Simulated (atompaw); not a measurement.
Lr: one change to a PAW (atompaw) potential, before and after

| Quantity | Value |
| --- | --- |
| Element | Lr (Z = 103) |
| Generator | atompaw 4.2.0.5 |
| Type | PAW |
| Functional | PBE |
| Relativity | scalar-relativistic |
| Frozen core | [Xe] 4f14 5d10 |
| Valence charge | 25 |
| Reference configuration | 5f14 6s2 6p6 6d0 7s2 7p0.5 (charge +0.5) |
| Partial waves | 6s (bound): rc 1.50 bohr; 7s (bound): rc 1.85 bohr; 6p (bound): rc 2.05 bohr; 7p (bound): rc 3.00 bohr; 6d (bound, empty): rc 3.00 bohr; 6d channel at 2.45 Ry: rc 3.00 bohr; 5f (bound): rc 0.90 bohr; 5f channel at 1.5 Ry: rc 0.90 bohr |
| Local potential | bessel scheme, radius 2.20 bohr |
| Core correction | smooth core density matched at 2.65 bohr |
| Augmentation charge | sinc compensation charge, radius 2.60 bohr; PAW radius 3.00 bohr; waves and projectors: modrrkj vanderbiltortho |

Change: core [Xe] 4f14 5d10 5f14, valence charge 11; reference 6s2 6p6 6d1 7s2 7p0; waves now 6s (bound): rc 2.15 bohr; 7s (bound): rc 1.85 bohr; 6p (bound): rc 2.40 bohr; 7p (bound): rc 3.00 bohr; 6d (bound): rc 3.00 bohr; 6d channel at 4.3 Ry: rc 3.00 bohr; local potential bessel scheme, radius 2.80 bohr; core correction smooth core density matched at 1.80 bohr; augmentation sinc compensation charge, radius 3.00 bohr; PAW radius 3.00 bohr; waves and projectors: modrrkj vanderbiltortho.

Cutoffs: the cutoffs (Ry, on a coarse ladder) from which the occupation-weighted sum of valence levels, in a spherical-Bessel basis at the reference potential, stays within 10 and 1 mRy of its value at 400 Ry; they do not see the model core or the augmentation charge, which bear on the density cutoff.

Task: What does the change do?

Result: The range in which the d phases agree widens (upper end 2.2 → at the end of the scan); neither file shows a bound ghost. Several settings change at once here, so the effects cannot be laid on one of them.

| quantity | base | changed |
| --- | --- | --- |
| cutoff, loose | 160 Ry | 18 Ry |
| cutoff, tight | over 300 Ry | 25 Ry |
| bound ghosts | none | none |
| s: phases at 3.02 bohr within 0.05 rad from the reference energy up to (Ry; the scan ends near 5) | 3.1 | 3.7 |
| p: phases at 3.02 bohr within 0.05 rad from the reference energy up to (Ry; the scan ends near 5) | 4.9 | to the end of the scan |
| d: phases at 3.02 bohr within 0.05 rad from the reference energy up to (Ry; the scan ends near 5) | 2.2 | to the end of the scan |
| lowest overlap eigenvalue by channel | s 0.45, p 0.74, d 1.00, f 0.04 | s 0.58, p 0.99, d 0.64 |

 The cutoffs see the waves, projectors and local potential, not the compensation charge or the core.

Timing: of two timed runs behind this, the shorter took 11 s of wall time and the longer 61 s, on one thread (processor not recorded).
